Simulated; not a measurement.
Relaxation of C3H12Si2 (intended: SMILES CC(C)([SiH3])[SiH3]; every atom displaced at random, sigma 0.30 A). Method: PBE0/def2-TZVP, restricted.

Input:
```yaml
crystal:
  periodic: [false, false, false]
  atoms:
    - { symbol: C, position_ang: [0.1784, -1.4708, 1.4169] }
    - { symbol: C, position_ang: [-0.5381, 0.4158, 0.0821] }
    - { symbol: C, position_ang: [0.2289, -0.967, -1.1233] }
    - { symbol: Si, position_ang: [-1.6963, 1.2345, -0.1801] }
    - { symbol: Si, position_ang: [1.8863, 1.0557, 0.4839] }
    - { symbol: H, position_ang: [-0.9654, -1.9729, 1.3544] }
    - { symbol: H, position_ang: [-0.693, -0.4155, 1.5074] }
    - { symbol: H, position_ang: [1.2747, -1.7494, 1.5672] }
    - { symbol: H, position_ang: [0.3952, -0.6484, -2.3857] }
    - { symbol: H, position_ang: [-1.4174, -1.9435, -0.9668] }
    - { symbol: H, position_ang: [1.2883, -1.2925, -1.6354] }
    - { symbol: H, position_ang: [-3.1224, -0.0339, 0.1993] }
    - { symbol: H, position_ang: [-1.7375, 2.0148, 1.0659] }
    - { symbol: H, position_ang: [-1.4738, 2.1669, -1.2463] }
    - { symbol: H, position_ang: [1.5155, 1.8293, 1.3908] }
    - { symbol: H, position_ang: [2.9862, -0.0475, -0.5794] }
    - { symbol: H, position_ang: [1.8903, 1.8244, -0.9511] }
basis:
  gaussian: { orbitals: def2-TZVP }
hamiltonian:
  xc: pbe0
magnetization:
  spin_polarized: false
relax:
  f_tol: 0.004
  max_steps: 150
  escape_saddle: false
```

Output:

```
[...]
these checks for a lower state are left out or cut short: starts, cluster_reference, orbital_swaps, neighbouring_geometries, increment
integrals: 0.20 GiB planned
1604 factors; their error is unknown
mean field: 1.73 GiB planned
mean field -19052.65369271 eV, -700.1721088545 hartree, gradient 1.2e-5 eV, S^2 0.000000; 0 other end points of the search recorded, 0 dependent functions left out
the calculation of the forces begins
reference -19052.65373271 eV, -700.1721103246 hartree; 29, 29 occupied and 210, 210 virtual orbitals, 1604 factors
relax step   8: F+E_penalty+E_count = -19052.65369271 eV  Δ(F+E_penalty+E_count) = -1.480e-2 eV  max|allowed force component| = 9.393e-1 eV/Å  Δτ_max = 0.2000 Å  (28 SCF iters, accepted)
these checks for a lower state are left out or cut short: starts, cluster_reference, orbital_swaps, neighbouring_geometries, increment
integrals: 0.20 GiB planned
1604 factors; their error is unknown
mean field: 1.73 GiB planned
mean field -19052.69279680 eV, -700.1735459032 hartree, gradient 1.2e-5 eV, S^2 0.000000; 0 other end points of the search recorded, 0 dependent functions left out
the calculation of the forces begins
reference -19052.69283653 eV, -700.1735473634 hartree; 29, 29 occupied and 210, 210 virtual orbitals, 1604 factors
relax step   9: F+E_penalty+E_count = -19052.69279680 eV  Δ(F+E_penalty+E_count) = -3.910e-2 eV  max|allowed force component| = 2.653e-1 eV/Å  Δτ_max = 0.2000 Å  (29 SCF iters, accepted)
these checks for a lower state are left out or cut short: starts, cluster_reference, orbital_swaps, neighbouring_geometries, increment
integrals: 0.20 GiB planned
1604 factors; their error is unknown
mean field: 1.72 GiB planned
mean field -19052.71913628 eV, -700.1745138613 hartree, gradient 1.0e-5 eV, S^2 0.000000; 0 other end points of the search recorded, 0 dependent functions left out
the calculation of the forces begins
reference -19052.71917615 eV, -700.1745153268 hartree; 29, 29 occupied and 210, 210 virtual orbitals, 1604 factors
relax step  10: F+E_penalty+E_count = -19052.71913628 eV  Δ(F+E_penalty+E_count) = -2.634e-2 eV  max|allowed force component| = 1.324e-1 eV/Å  Δτ_max = 0.0957 Å  (30 SCF iters, accepted)
these checks for a lower state are left out or cut short: starts, cluster_reference, orbital_swaps, neighbouring_geometries, increment
integrals: 0.20 GiB planned
1604 factors; their error is unknown
mean field: 1.72 GiB planned
mean field evaluation 96: about -19052.7218 eV, gradient 4.4e-1 eV
mean field -19052.72210542 eV, -700.1746229754 hartree, gradient 1.0e-5 eV, S^2 0.000000; 0 other end points of the search recorded, 0 dependent functions left out
the calculation of the forces begins
reference -19052.72214537 eV, -700.1746244435 hartree; 29, 29 occupied and 210, 210 virtual orbitals, 1604 factors
relax step  11: F+E_penalty+E_count = -19052.72210542 eV  Δ(F+E_penalty+E_count) = -2.969e-3 eV  max|allowed force component| = 8.907e-3 eV/Å  Δτ_max = 0.0337 Å  (30 SCF iters, accepted)
these checks for a lower state are left out or cut short: starts, cluster_reference, orbital_swaps, neighbouring_geometries, increment
integrals: 0.20 GiB planned
1604 factors; their error is unknown
mean field: 1.73 GiB planned
mean field -19052.72256867 eV, -700.1746399996 hartree, gradient 1.0e-5 eV, S^2 0.000000; 0 other end points of the search recorded, 0 dependent functions left out
the calculation of the forces begins
reference -19052.72260864 eV, -700.1746414684 hartree; 29, 29 occupied and 210, 210 virtual orbitals, 1604 factors
relax step  12: F+E_penalty+E_count = -19052.72256867 eV  Δ(F+E_penalty+E_count) = -4.633e-4 eV  max|allowed force component| = 2.678e-3 eV/Å  Δτ_max = 0.0270 Å  (30 SCF iters, accepted)
these checks for a lower state are left out or cut short: starts, cluster_reference, orbital_swaps, neighbouring_geometries, increment
integrals: 0.20 GiB planned
1604 factors; their error is unknown
mean field: 1.72 GiB planned
mean field -19052.72281781 eV, -700.1746491553 hartree, gradient 1.0e-5 eV, S^2 0.000000; 0 other end points of the search recorded, 0 dependent functions left out
the calculation of the forces begins
reference -19052.72285781 eV, -700.1746506252 hartree; 29, 29 occupied and 210, 210 virtual orbitals, 1604 factors
relax step  13: F+E_penalty+E_count = -19052.72281781 eV  Δ(F+E_penalty+E_count) = -2.491e-4 eV  max|allowed force component| = 1.339e-2 eV/Å  Δτ_max = 0.0466 Å  (30 SCF iters, accepted)
these checks for a lower state are left out or cut short: starts, cluster_reference, orbital_swaps, neighbouring_geometries, increment
integrals: 0.20 GiB planned
1604 factors; their error is unknown
mean field: 1.72 GiB planned
mean field -19052.72286678 eV, -700.1746509548 hartree, gradient 1.0e-5 eV, S^2 0.000000; 0 other end points of the search recorded, 0 dependent functions left out
the calculation of the forces begins
reference -19052.72290677 eV, -700.1746524245 hartree; 29, 29 occupied and 210, 210 virtual orbitals, 1604 factors
relax step  14: F+E_penalty+E_count = -19052.72286678 eV  Δ(F+E_penalty+E_count) = -4.897e-5 eV  max|allowed force component| = 7.463e-3 eV/Å  Δτ_max = 0.0051 Å  (32 SCF iters, accepted)
these checks for a lower state are left out or cut short: starts, cluster_reference, orbital_swaps, neighbouring_geometries, increment
integrals: 0.20 GiB planned
1604 factors; their error is unknown
mean field: 1.72 GiB planned
mean field evaluation 128: about -19052.7229 eV, gradient 1.0e-5 eV
mean field -19052.72289547 eV, -700.1746520092 hartree, gradient 1.0e-5 eV, S^2 0.000000; 0 other end points of the search recorded, 0 dependent functions left out
the calculation of the forces begins
reference -19052.72293546 eV, -700.1746534789 hartree; 29, 29 occupied and 210, 210 virtual orbitals, 1604 factors
relax step  15: F+E_penalty+E_count = -19052.72289547 eV  Δ(F+E_penalty+E_count) = -2.869e-5 eV  max|allowed force component| = 6.533e-4 eV/Å  Δτ_max = 0.0047 Å  (32 SCF iters, accepted)
these checks for a lower state are left out or cut short: starts, cluster_reference, orbital_swaps, neighbouring_geometries, increment
integrals: 0.20 GiB planned
1604 factors; their error is unknown
mean field: 1.72 GiB planned
mean field -19052.72289952 eV, -700.1746521580 hartree, gradient 1.0e-5 eV, S^2 0.000000; 0 other end points of the search recorded, 0 dependent functions left out
the calculation of the forces begins
reference -19052.72293951 eV, -700.1746536277 hartree; 29, 29 occupied and 210, 210 virtual orbitals, 1604 factors
relax step  16: F+E_penalty+E_count = -19052.72289952 eV  Δ(F+E_penalty+E_count) = -4.050e-6 eV  max|allowed force component| = 5.321e-4 eV/Å  Δτ_max = 0.0050 Å  (32 SCF iters, accepted)
integrals: 0.20 GiB planned
1604 factors; their error is unknown
mean field: 1.72 GiB planned
mean field -19052.72289952 eV, -700.1746521580 hartree, gradient 1.0e-5 eV, S^2 0.000000; 1 other end points of the search recorded, 0 dependent functions left out
the calculation of the forces begins
reference -19052.72293951 eV, -700.1746536277 hartree; 29, 29 occupied and 210, 210 virtual orbitals, 1604 factors
Total energy: -19052.72293951 eV, -700.1746536277 hartree
Atom 0 at    -0.053503    -1.021719     1.235666 Å, force     0.000130     0.000139    -0.000464 eV/Å
Atom 1 at    -0.000704    -0.115001    -0.002698 Å, force    -0.000212    -0.000092     0.000289 eV/Å
Atom 2 at     0.041224    -0.963586    -1.281999 Å, force     0.000061     0.000043     0.000038 eV/Å
Atom 3 at    -1.535118     0.980025    -0.035318 Å, force     0.000428     0.000523    -0.000002 eV/Å
Atom 4 at     1.547094     0.958324     0.080510 Å, force    -0.000532     0.000142    -0.000064 eV/Å
Atom 5 at    -0.939020    -1.666810     1.213177 Å, force    -0.000086    -0.000236     0.000050 eV/Å
Atom 6 at    -0.084713    -0.451409     2.168157 Å, force    -0.000036     0.000156     0.000046 eV/Å
Atom 7 at     0.822401    -1.678738     1.279448 Å, force     0.000065    -0.000196     0.000166 eV/Å
Atom 8 at     0.079872    -0.350856    -2.186900 Å, force    -0.000039    -0.000008     0.000059 eV/Å
Atom 9 at    -0.842750    -1.606930    -1.356204 Å, force     0.000005    -0.000104    -0.000008 eV/Å
Atom 10 at     0.918636    -1.619998    -1.289775 Å, force     0.000071    -0.000177    -0.000141 eV/Å
Atom 11 at    -2.749601     0.117520    -0.099537 Å, force    -0.000295    -0.000047    -0.000089 eV/Å
Atom 12 at    -1.616476     1.819486     1.191334 Å, force    -0.000106    -0.000092     0.000379 eV/Å
Atom 13 at    -1.526623     1.873073    -1.226272 Å, force    -0.000085    -0.000072    -0.000255 eV/Å
Atom 14 at     1.549377     1.794731     1.311921 Å, force     0.000078     0.000066     0.000234 eV/Å
Atom 15 at     2.750811     0.078838     0.103950 Å, force     0.000452    -0.000127     0.000055 eV/Å
Atom 16 at     1.638992     1.853048    -1.105660 Å, force     0.000102     0.000082    -0.000291 eV/Å
Dipole moment:    -0.001169    -0.194992    -0.004549 e Å
```

Vibrations at the relaxed geometry, end of the output:

```
Atom 10 at     0.918636    -1.619998    -1.289775 Å, force     0.000218     0.000019     0.000054 eV/Å
Atom 11 at    -2.749601     0.117520    -0.099536 Å, force    -0.000261    -0.000098    -0.000091 eV/Å
Atom 12 at    -1.616476     1.819486     1.191334 Å, force     0.000132    -0.000180     0.000428 eV/Å
Atom 13 at    -1.526623     1.873073    -1.226273 Å, force     0.000120    -0.000133    -0.000273 eV/Å
Atom 14 at     1.549377     1.794731     1.311921 Å, force    -0.000222     0.000089     0.000221 eV/Å
Atom 15 at     2.750811     0.078838     0.103950 Å, force     0.000464    -0.000153    -0.000009 eV/Å
Atom 16 at     1.638992     1.853048    -1.105660 Å, force     0.000048     0.000020    -0.000346 eV/Å
Dipole moment:    -0.001171    -0.194994    -0.004545 e Å
Vibrations: 106.59 161.55 161.77 192.57 232.12 232.49 237.68 268.55 318.31 509.88 562.64 618.89 663.70 682.99 780.02 903.75 920.18 938.48 939.99 940.73 945.93 946.70 971.59 1029.59 1131.23 1153.48 1196.82 1391.08 1411.79 1475.51 1485.76 1492.52 1499.08 2199.31 2204.35 2212.69 2215.99 2219.47 2223.77 3018.60 3019.69 3078.91 3081.33 3105.18 3105.92 cm⁻¹, zero-point energy 3.607268 eV
```

Outcome: the intended bonds are there; minimum. Another start of this set ends 27.2 kcal/mol lower at this level (C[Si](C)(C)[SiH3]; C3v). Bonds are judged by distance (1.2 times the sum of covalent radii, 1.32 for bridging hydrogen, 1.5 where pieces are held stiffly; atoms across a flat four-ring of two O, N, S or halogen bridges, and doubly bridged s-block atoms, are not joined).
